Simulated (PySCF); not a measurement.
The PySCF input:
```python
from pyscf import gto, scf, mcscf
import numpy

mol = gto.Mole()
mol.atom = '''
    N    -1.250592    1.300594   -0.016376
    Ge    0.002518    0.014186    0.001727
    N     1.615916    0.757225    0.266866
    O    -0.094194   -1.179605    1.286478
    O    -0.258625   -0.807771   -1.528394
    H    -1.447977    1.756448    0.860924
    H    -2.111575    1.087261   -0.495554
    H     1.992337    1.309849   -0.487676
    H     2.332847    0.159131    0.647272
    H    -0.884660   -1.714381    1.309828
    H     0.303717   -1.557986   -1.708160
'''
mol.basis = 'sto-3g'
mol.charge = 0
mol.spin = 0
mol.verbose = 4
mol.build()

mf = scf.RHF(mol)
mf.kernel()
mc = mcscf.CASSCF(mf, 3, 2)
mc.fix_spin_(ss=0.0)
mc = mc.newton()
mc.kernel()
occ = numpy.linalg.eigvalsh(mc.fcisolver.make_rdm1(mc.ci, mc.ncas, mc.nelecas))[::-1]
ss = mc.fcisolver.spin_square(mc.ci, mc.ncas, mc.nelecas)[0]
print('natural occupations', occ.round(4), ' <S^2>', round(ss, 4))
```

Problem. Give the total energy at the level CASSCF(2,3)/STO-3G (PySCF).

Solution. -2310.4694 Eh

Problem. What is the computed number of basis functions (CASSCF(2,3)/STO-3G)?

Solution. 44

Problem. Predict the SCF-reference Mulliken (on the basis functions themselves) charges in atom order from CASSCF(2,3)/STO-3G.

Solution. N1 -0.62, Ge2 1.28, N3 -0.62, O4 -0.50, O5 -0.50, H6 0.15, H7 0.15, H8 0.15, H9 0.15, H10 0.17, H11 0.17

Problem. What SCF-reference dipole moment does CASSCF(2,3)/STO-3G give?

Solution. 1.51 D

Problem. What natural occupations of the active orbitals does CASSCF(2,3)/STO-3G give?

Solution. 1.99, 0.01, 0.00
